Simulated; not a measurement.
Someone proposes this structure and relaxes it. LaOF, start shape: linear; pre-relaxed with r2SCAN/def2-TZVP with def2 ECPs. The geometry shown is the pre-relaxed one.

```xyz
3

La     0.0000     0.0000     0.1216
O      0.0000     0.0000     2.0895
F      0.0000     0.0000    -2.2111
```
Charge 0, spin multiplicity 1.

Describe the outcome of relaxing it with frozen-core CCSD(T)/def2-TZVP with def2 ECPs, restricted.

After 4 energy evaluations the energy has fallen by 0.00 kcal/mol and the intended bonds are there, in a shape that is linear. The end point (C∞v): saddle of order 2, 161i, 161i cm⁻¹. The lowest imaginary mode moves mainly O2, F3. The symmetry of the start probably held the run here.
Displaced along the imaginary mode, the structure relaxes by a further 19.1 kcal/mol and now the bonds are those of the previous point, in a shape that is bent, 111° (now against before: F–La 2.19 against 2.34 Å; sorted bond angles differing by up to 69°). The end point (Cs): minimum.

Final distances La1–O2 1.945 Å, La1–F3 2.194 Å; angles at La1 111°.

Frozen orbitals beyond the core potentials: 2. Spin–orbit coupling is left out, which matters for heavy atoms. Bonds are judged by distance (1.2 times the sum of covalent radii, 1.32 for bridging hydrogen, 1.5 where pieces are held stiffly; atoms across a flat four-ring of two O, N, S or halogen bridges, and doubly bridged s-block atoms, are not joined).
